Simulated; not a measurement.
Reactions of CH8Ge2 (`[CH3][GeH2][GeH3]`).

Isolated molecules relaxed with PBE0-D4/def2-TZVP; ΔE leaves out vibrations. CCSD(T)/CBS adds triple-zeta CCSD(T) − MP2 to the extrapolated MP2 energy (def2 sets, frozen cores). This one scheme is used for every species. Functionals use def2-TZVPP. B3LYP here is the variant with VWN-RPA as its local correlation; programs differ in this. def2 core potentials past Kr. For Ga, Ge, In outer-core shells are correlated without core-valence functions, which leaves a few kJ/mol of doubt a bond. Scalar relativity is left out up to krypton. Each species was taken in one conformer, which may not be the lowest.

```csv
reaction,ωB97X-V (kcal/mol),B3LYP-D4 (kcal/mol),r2SCAN-D4 (kcal/mol),PBE-D4 (kcal/mol)
`[CH3][GeH2][GeH3]` + `[GeH3][GeH2][GeH2][GeH3]` → `[GeH3][GeH2][GeH2][GeH2][GeH2][GeH3]` + CH₄,-15.5,-17.8,-16.6,-17.9
`[CH3][GeH2][GeH3]` + `FCCCOCF` → `F[CH2][GeH2][GeH3]` + `CCCOCF`,8.6,8.0,8.6,7.7
`[CH3][GeH2][GeH3]` + `C[SiH2]N` → `C[SiH2][NH][GeH3]` + `[CH3][GeH3]`,4.5,5.7,6.3,7.8
`[CH3][GeH2][GeH3]` + H–F → `[CH3][GeH2][F]` + GeH₄,-10.5,-9.0,-9.2,-6.1
`[CH3][GeH2][GeH3]` + `[BH2][GaH][SiH2]C` → `[BH2][GaH][GeH2][CH3]` + `C[SiH2][GeH3]`,-1.6,-1.8,-1.8,-1.6
`[CH3][GeH2][GeH3]` + H–F → `[F][GeH2][GeH3]` + CH₄,-18.5,-18.8,-18.4,-16.5
`[CH3][GeH2][GeH3]` + `CO[SiH2]N` → `CO[SiH2][NH][GeH3]` + `[CH3][GeH3]`,5.4,6.5,7.0,8.6
`[CH3][GeH2][GeH3]` + `C[NH][InH2]` → `C[N]([GeH3])[InH2]` + `[CH3][GeH3]`,5.4,6.5,6.7,8.2
`[CH3][GeH2][GeH3]` + `CCSS` → `CCSSC` + `[GeH3][GeH3]`,5.8,5.5,5.6,5.0
`[CH3][GeH2][GeH3]` + `[SiH3][SiH2][SiH2][GeH3]` → `[GeH3][SiH2][SiH2][SiH2][GeH2][GeH3]` + CH₄,-12.3,-14.1,-13.7,-15.3
```

Task: Give the CCSD(T)/CBS values in the same order. (An estimate is asked.)

Result: the program gave: -16.9, 8.8, 5.1, -6.8, -1.9, -14.8, 5.9, 4.4, 6.6, -13.2 kcal/mol.

Largest T1 diagnostic: 0.016, for `C[NH][InH2]`.

Wall times of runs on species here (2 to 20 atoms): PBE0-D4/def2-TZVPP single point (26 runs), 0.15 to 15 s each on 2 to 11 threads, plus one NVIDIA H100 GPU for 7 of the runs; PBE0-D4/def2-TZVP vibrational analysis (19 runs), 1.2 s to 3.1 min each on 2 to 8 threads, plus one NVIDIA H100 GPU for 3 of the runs. They ran on various AMD EPYC, Arm Neoverse and Intel Xeon processors (where recorded). Some hosts and some GPUs were shared with other jobs. The program was a development build.
